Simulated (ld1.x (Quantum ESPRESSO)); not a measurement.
## Configuration tests for oxygen (O) (ultrasoft)

* Element: oxygen (O)
* Generator: ld1.x (Quantum ESPRESSO) 7.5
* Type: ultrasoft
* Functional: PBEsol
* Relativity: scalar-relativistic
* Frozen core: [He]
* Valence charge: 6
* Reference configuration: 2s2 2p4
* Partial waves: 2s (bound): rcut 0.70, rcutus 0.75 bohr; 2s channel at 2.35 Ry: rcut 0.70, rcutus 0.75 bohr; 2p (bound): rcut 1.45, rcutus 1.80 bohr; 2p channel at 2.8 Ry: rcut 1.45, rcutus 1.80 bohr
* Local potential: all-electron potential smoothed inside 1.70 bohr (lloc = -1)
* Core correction: a·sin(br)/r model core inside 0.50 bohr
* Augmentation charge: PSQ, radius 0.80 bohr

Energies are relative to the spin-unpolarised reference configuration 2s2 2p4; without spin polarisation the order of configurations can differ from experiment. Not all tests gave a result: test run stopped at test 6 of 7 (negative rho). The frozen-core shift is the all-electron ΔE with the core orbitals held at their reference shape minus the fully relaxed ΔE.

```tsv
valence configuration	charge	ΔE all-electron (eV)	error AE − PS (meV)	frozen-core shift (meV)
2s2 2p3	+1	16.360	-2.7	+0.1
2s2 2p2	+2	49.837	-21	+1.4
2s2 2p1	+3	103.544	-85	+7.6
2s1 2p5	0	14.855	-4.7	+0.4
2s2 2p4.3	-0.3	-2.107	-0.1	0.0
```

The calculation behind this took 0.95 s (wall time) on one thread (processor not recorded).
